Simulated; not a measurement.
Two isomers of C2H7ClSi2: A = `[SiH3]C1(Cl)C[SiH2]1`, B = `Cl[SiH2][SiH]1CC1`.

Calculated with an electronic-structure code (gas phase, PBE0-D4/def2-TZVP geometries, no zero-point term in ΔE). CCSD(T)/CBS is the MP2 limit (def2-TZVPP, def2-QZVPP) plus CCSD(T) − MP2 in def2-TZVPP, frozen cores. DFT in def2-TZVPP. B3LYP here is the variant with VWN-RPA as its local correlation; programs differ in this. Each species was taken in one conformer, which may not be the lowest.

Task: Which isomer does CCSD(T)/CBS put lower? Give the gap. (Estimate.)

Result: the program gave: B, by 38.2 kcal/mol.

Task: Give E(B) − E(A) in kcal/mol with B2PLYP, r2SCAN-D4, B3LYP-D4, PBE-D4, CCSD/def2-TZVPP, HF/def2-TZVPP, PBE0-D4. (Best estimate.)

Result: The calculation gave: B2PLYP -38.8, r2SCAN-D4 -40.5, B3LYP-D4 -38.3, PBE-D4 -39.9, CCSD/def2-TZVPP -38.6, HF/def2-TZVPP -39.6, PBE0-D4 -40.6. None reverses the order clearly.

Largest T1 diagnostic: 0.012.

The D4 term adds +1.2 kcal/mol with B3LYP and +0.6 kcal/mol with PBE0; it sums over pairs of atoms, weighted by their polarisabilities, and B3LYP, whose exchange is more repulsive, gets the larger term. In def2-TZVPP, CCSD(T) changes the Hartree–Fock value by +1.5 kcal/mol (the triples alone add +0.5 kcal/mol) and MP2 changes it by +1.9 kcal/mol.

Wall-clock times of runs on species here (12 atoms): PBE-D4/def2-TZVPP single point (2 runs), 1.8 to 3.6 s each; CCSD(T)/def2-TZVPP single point (2 runs), 53 s to 3.9 min each. They ran on 4 threads of Arm Neoverse V1 or Intel Xeon 6975P-C. The hosts were shared, so the times are rough. The program was a development build.
